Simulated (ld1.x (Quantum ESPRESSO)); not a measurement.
**Building the RRKJ potential for astatine (At) (LDA (PZ), scalar-relativistic).**

ld1.x (Quantum ESPRESSO) 7.5 was run on this input:

```
&input
   title='At', zed=85., rel=1, dft='PZ', iswitch=3,
   config='[Xe] 4f14 5d10 6s2 6p5',
   nld=2, rlderiv=1.85, eminld=-3.0, emaxld=5.0, deld=0.02
 /
 &inputp
   pseudotype=2, tm=.false., rho0=0.01, lloc=0,
   nlcc=.false.,
   file_pseudopw='At.UPF', file_wfcaegen='ae.wfc', file_wfcncgen='nc.wfc', file_beta='beta', file_chi='chi'
 /
2
6P  2  1   5.00   0.00  1.60  1.60  0.0
6S  1  0   2.00   0.00  1.70  1.70  0.0
 &test
   configts(1)='6s2 6p5'
 /
```

Command:

```bash
ld1.x < At.in > At.out
```

The program printed (shortened: banner, matrices, multipoles, cross overlaps and the repeated all-electron block are left out):

```
Program LD1 v.7.5
     --------------------------- All-electron run ----------------------------

     At
     scalar relativistic calculation

     atomic number is 85.00
     dft =PZ   lsd =0 sic =0 latt =0  beta=0.20 tr2=1.0E-14
     Exchange-correlation= PZ
                           (   1   1   0   0   0   0   0)
     mesh =1285 r(mesh) = 100.21809 a.u. xmin = -7.00 dx = 0.01250
     1 Ry =  13.60569312 eV, c = 137.03599908

     n l     nl                  e(Ry)          e(Ha)          e(eV)
     1 0     1S 1( 2.00)     -7046.3846     -3523.1923    -95870.9470
     2 0     2S 1( 2.00)     -1277.5264      -638.7632    -17381.6319
     2 1     2P 1( 6.00)     -1086.5994      -543.2997    -14783.9384
     3 0     3S 1( 2.00)      -311.6756      -155.8378     -4240.5624
     3 1     3P 1( 6.00)      -257.5354      -128.7677     -3503.9471
     4 0     4S 1( 2.00)       -73.3487       -36.6743      -997.9593
     4 1     4P 1( 6.00)       -55.6203       -27.8102      -756.7533
     3 2     3D 1(10.00)      -204.8528      -102.4264     -2787.1641
     5 0     5S 1( 2.00)       -13.7244        -6.8622      -186.7305
     5 1     5P 1( 6.00)        -8.5923        -4.2962      -116.9044
     4 2     4D 1(10.00)       -35.9057       -17.9528      -488.5219
     4 3     4F 1(14.00)       -14.3215        -7.1608      -194.8542
     5 2     5D 1(10.00)        -2.9204        -1.4602       -39.7343
     6 0     6S 1( 2.00)        -1.4452        -0.7226       -19.6632
     6 1     6P 1( 5.00)        -0.5038        -0.2519        -6.8543

     final scf error:  4.0E-15 reached in  28 iterations

     Etot =  -45711.929594 Ry,  -22855.964797 Ha, -621942.486114 eV

     Ekin =   52245.884097 Ry,   26122.942049 Ha,  710841.465964 eV
     Encl = -114594.920005 Ry,  -57297.460003 Ha,-1559143.315043 eV
     Eh   =   17435.586955 Ry,    8717.793477 Ha,  237223.245526 eV
     Exc  =    -798.480641 Ry,    -399.240320 Ha,  -10863.882561 eV

     normalization and overlap integrals

     s(1S/1S) =  1.000000  <r> =   0.0153  <r2> =    0.0003  r(max) =   0.0093
     s(2S/2S) =  1.000000  <r> =   0.0643  <r2> =    0.0049  r(max) =   0.0541
     s(2P/2P) =  1.000000  <r> =   0.0588  <r2> =    0.0042  r(max) =   0.0454
     s(3S/3S) =  1.000000  <r> =   0.1660  <r2> =    0.0315  r(max) =   0.1526
     s(3P/3P) =  1.000000  <r> =   0.1686  <r2> =    0.0330  r(max) =   0.1545
     s(4S/4S) =  1.000000  <r> =   0.3634  <r2> =    0.1490  r(max) =   0.3438
     s(4P/4P) =  1.000000  <r> =   0.3887  <r2> =    0.1716  r(max) =   0.3660
     s(3D/3D) =  1.000000  <r> =   0.1529  <r2> =    0.0273  r(max) =   0.1249
     s(5S/5S) =  1.000000  <r> =   0.7878  <r2> =    0.6946  r(max) =   0.7370
     s(5P/5P) =  1.000000  <r> =   0.8947  <r2> =    0.9009  r(max) =   0.8145
     s(4D/4D) =  1.000000  <r> =   0.4066  <r2> =    0.1906  r(max) =   0.3706
     s(4F/4F) =  1.000000  <r> =   0.4178  <r2> =    0.2072  r(max) =   0.3270
     s(5D/5D) =  1.000000  <r> =   1.1235  <r2> =    1.4504  r(max) =   0.9703
     s(6S/6S) =  1.000000  <r> =   1.9474  <r2> =    4.2769  r(max) =   1.7029
     s(6P/6P) =  1.000000  <r> =   2.6292  <r2> =    7.9520  r(max) =   2.1594

     ------------------------ End of All-electron run ------------------------

     --------------------- Generating NC pseudopotential ---------------------

      Generating local pot.: lloc=0, matching radius rcloc =   1.7000

      Wfc   6P  rcut= 1.620  Estimated cut-off energy=       63.49 Ry
      This function has    0 nodes for 0 < r <    1.620

     ------------------- End of pseudopotential generation -------------------

     Computing logarithmic derivative in   1.84710
     Computing logarithmic derivative in   1.84710
     Computing the partial wave expansion
       no projector for channel:   0
     R is outside the sphere for l=    1 j= 0.00

     ---------------------- Testing the pseudopotential ----------------------

     At
     scalar relativistic calculation

     atomic number is 85.00   valence charge is  7.00
     dft =PZ   lsd =0 sic =0 latt =0  beta=0.20 tr2=1.0E-14
     mesh =1285 r(mesh) = 100.21809 xmin = -7.00 dx = 0.01250

     n l     nl             e AE (Ry)        e PS (Ry)    De AE-PS (Ry)
     1 0     6S   1( 2.00)       -1.44522       -1.44523        0.00001
     2 1     6P   1( 5.00)       -0.50378       -0.50378       -0.00000

     eps = 8.2E-15  iter =  9

     Etot =  -45711.929594 Ry,  -22855.964797 Ha, -621942.486114 eV
     Etotps =   -22.336617 Ry,     -11.168308 Ha,    -303.905155 eV

     Ekin =       6.791328 Ry,       3.395664 Ha,      92.400731 eV
     Encl =     -42.641662 Ry,     -21.320831 Ha,    -580.169368 eV
     Ehrt =      18.167686 Ry,       9.083843 Ha,     247.183967 eV
     Ecxc =      -4.078456 Ry,      -2.039228 Ha,     -55.490225 eV
     Epseu=      -0.575513 Ry,      -0.287757 Ha,      -7.830260 eV

     ---------------------- End of pseudopotential test ----------------------
```

Note: ghost state, extra bound levels that the all-electron valence spectrum of the same l lacks: p at -716.6 eV. A true bound ghost makes a file unfit for plane-wave use.

Generation and configuration tests took about 1.6 s on one core of a shared server CPU.
